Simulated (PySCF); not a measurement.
NMR parameters of PtCpBr(PH3)

PtCpBr(PH3), C5H8BrPPt, point group C1.

Cartesian coordinates in Å; atom numbers follow the order of the lines, from 1:
```xyz
16

Pt    0.238   -0.265   -0.658
C    -0.734   -0.111    1.343
C    -0.172    1.239    1.429
C     1.194    1.128    1.331
C     1.528   -0.293    1.215
C     0.346   -1.050    1.415
H    -1.787   -0.355    1.486
H    -0.754    2.159    1.452
H     1.912    1.943    1.253
H     2.539   -0.694    1.159
H     0.269   -2.131    1.510
Br    1.961   -0.270   -2.405
P    -1.301   -0.311   -2.252
H    -0.862   -0.041   -3.571
H    -2.425    0.552   -2.171
H    -1.987   -1.535   -2.468
```

GIAO calculations in PySCF on the PBE0-D3(BJ)/def2-SVP structure: isolated species, scalar relativity only through the core potential, equivalent atoms averaged; basis pcSseg-1 (def2-TZVP on Pt).

Q: Give the isotropic shieldings (ppm) with B3LYP, PBE0.

A: 
```
             atoms                             environment  B3LYP   PBE0
              Br12                    bromine bonded to Pt   3161   3216
               P13            phosphorus bonded to Pt, 3 H  415.1  437.7
    C2/C3/C4/C5/C6             carbon bonded to 2 C, Pt, H   74.1   79.7
  H7/H8/H9/H10/H11  hydrogen on a carbon bonded to 2 C, Pt  25.71  25.50
       H14/H15/H16   hydrogen on a phosphorus bonded to Pt  26.66  26.52
HOMO–LUMO gap (eV)                                       –   3.40   3.80
```

Q: And the chemical shifts, against references computed in the same way?

A: 
```json
{"atoms": "Br12", "nucleus, reference": "79Br, HBr", "B3LYP": "-616", "PBE0": "-631"}
{"atoms": "P13", "nucleus, reference": "31P, H3PO4", "B3LYP": "-117.7", "PBE0": "-127.6"}
{"atoms": "C2/C3/C4/C5/C6", "nucleus, reference": "13C, TMS", "B3LYP": "105.1", "PBE0": "104.8"}
{"atoms": "H7/H8/H9/H10/H11", "nucleus, reference": "1H, TMS", "B3LYP": "5.68", "PBE0": "5.77"}
{"atoms": "H14/H15/H16", "nucleus, reference": "1H, TMS", "B3LYP": "4.73", "PBE0": "4.74"}
```

Q: Which part of the shielding of Br12 depends on the functional?

A: Diamagnetic: B3LYP 3126, PBE0 3126 ppm; paramagnetic: B3LYP 35, PBE0 89 ppm. The diamagnetic part, set mainly by inner electrons, hardly moves; the paramagnetic part goes with low-lying magnetically allowed excitations and carries the spread.

Pt is described by an effective core potential, so it has no shielding of its own here; spin–orbit effects on the atoms bonded to it, which can be large, are absent, and the values of these neighbours are rough. Relativistic effects, spin–orbit coupling among them, are left out; they matter for Br and for the light atoms bonded to it. The averaged C atoms aren't alike in the static structure (σ from 54 to 100 ppm); the average presumes fast exchange among these sites. Experimental scales use liquid or dissolved standards, which lie at an offset from isolated H3PO4.

Wall times with 16 atoms in the input: B3LYP/pcSseg-1 Pt:def2-TZVP NMR shielding, 43 s; PBE0/pcSseg-1 Pt:def2-TZVP NMR shielding, 60 s. They ran on one thread of Arm Neoverse V2. Each time covers all that its run computed. The hosts were shared with other jobs.
